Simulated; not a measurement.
All-electron atom: neutral lead in [Xe] 4f14 5d9.75 6s2 6p2.25 (fractional occupations, a model configuration).

All-electron calculation, scalar-relativistic Kohn-Sham, PBE, spin-polarised, spherical densities, finite nucleus; open shells are filled with parallel spins first (spin-orbit coupling, left out, can overturn this in heavy ions); Fermi nuclear charge, rms radius 5.5012 fm. Program: a radial shooting solver on a logarithmic mesh with Libxc functionals.

Energy parts (Ry):
part                        energy
total                  -41751.8453
kinetic                 47156.1115
electron-nucleus      -104207.0492
Hartree                 16071.6277
exchange-correlation     -772.5353

Orbitals (lengths in bohr, moments of r in powers of bohr; r(90%) holds 90 % of the orbital's charge):
orbital	occ.	eigenvalue (Ry)	r(90%)	<1/r>
1s up	1	-6473.419	0.0294	101.3
1s down	1	-6473.417	0.0294	101.3
2s up	1	-1158.032	0.105	23.79
2s down	1	-1158.029	0.105	23.79
2p up	3	-993.7698	0.100	20.91
2p down	3	-993.7673	0.100	20.91
3s up	1	-278.0696	0.256	8.818
3s down	1	-278.0680	0.256	8.818
3p up	3	-230.9403	0.264	7.979
3p down	3	-230.9385	0.264	7.979
3d up	5	-182.7534	0.248	7.489
3d down	5	-182.7512	0.248	7.488
4s up	1	-63.02718	0.550	3.797
4s down	1	-63.02397	0.550	3.797
4p up	3	-47.57385	0.594	3.414
4p down	3	-47.57064	0.594	3.414
4d up	5	-29.65167	0.641	3.069
4d down	5	-29.64798	0.641	3.069
5s up	1	-10.68297	1.21	1.597
5s down	1	-10.66818	1.21	1.598
4f up	7	-9.86536	0.720	2.675
4f down	7	-9.86082	0.720	2.676
5p up	3	-6.40108	1.41	1.366
5p down	3	-6.38437	1.41	1.367
5d up	5	-1.63813	1.98	1.010
5d down	4.75	-1.60847	1.95	1.017
6s up	1	-0.95228	3.38	0.5556
6s down	1	-0.86256	3.35	0.5639
6p up	2.25	-0.31274	4.94	0.3888
6p down	0	-0.20977	5.06	0.3859

The highest occupied level is 6p up at -4.255 eV. The electron density at the nucleus is 2.955e+06 e/bohr^3 (large components only). The spin density at the nucleus is -13.29 e/bohr^3 (1s -0.51, 2s -0.09, 3s 0.17, 4s 0.36, 5s -1.17, 6s -12.05). Summed over all electrons, <r^2> = 74.29 bohr^2, which gives a Langevin (diamagnetic) susceptibility term of -58.8 x 10^-6 cm^3/mol. Spin moment in Bohr magnetons: 2.5. The density falls to 0.001 e/bohr^3 at r = 4.76 bohr.

The calculation behind this took 0.33 s of wall time on one thread (processor not recorded).
